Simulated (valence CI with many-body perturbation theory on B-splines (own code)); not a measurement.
Values are calculated unless marked as measured or tabulated.
## Level structure of Ac XXVII

Level of theory: relativistic CI+MBPT: three valence electrons over a frozen Dirac-Fock core [Kr] 4d10 4f14, radial functions for each j: 9 s, 9 p, 8 d, 6 f, 3 g, 1 h, with the one-electron correlation potential Σ1 (screened to all orders), the two-electron term Σ2, the three-electron term Σ3, Breit, model QED; selected single and double excitations, second order for the rest, scaled by the run's own slope (own B-spline code, finite nucleus).

No measured spectrum was set against this ion. As an estimate, large intervals hold to a few tenths of a per cent, small ones and those within an open d or f shell to about a per cent. The list stops below the first excitations out of the core.

Levels 1 to 7 of 7, with energies above the lowest level, (5s^2 5p1/2) J=1/2. "Leading %" is the weight of the configuration and term that name the level; weights of strongly mixed levels are sums over their largest components and can fall short, so below about 35 % the name and the second component can differ from the true leading terms, or belong to a minority configuration. In the jj column 3d3/2^4 stands for four electrons in 3d with j = 3/2.

```tsv
No.	Configuration	Term	J	E (cm⁻¹)	Leading %	g	Leading jj
1	5s²5p	²P°	1/2	0	100	0.663	5s^2 5p1/2 (100 %)
2	5s²5p	²P°	3/2	452280	99	1.332	5s^2 5p3/2 (99 %)
3	5s5p²	⁴P	1/2	487470	57	2.187	5s 5p1/2^2 (98 %)
4	5s5p²	⁴P	3/2	880130	91	1.658	5s 5p1/2 5p3/2 (99 %)
5	5s5p²	²D	5/2	918860	58	1.361	5s 5p1/2 5p3/2 (98 %)
6	5s5p²	²D	3/2	970150	64	0.986	5s 5p1/2 5p3/2 (96 %)
7	5s5p²	²P	1/2	978080	70	1.239	5s 5p1/2 5p3/2 (97 %)
```

The ionisation energy to 5s² ¹S0 of the next ion comes out as 802.25 eV (NIST: 820 ± 40 eV (theoretical)). All 7 levels together are meant to be complete up to 1044500 cm⁻¹.

Time and hardware: the run behind this took 2.1 min of wall time on one thread of Arm Neoverse N1. The host was shared, so the time is rough.
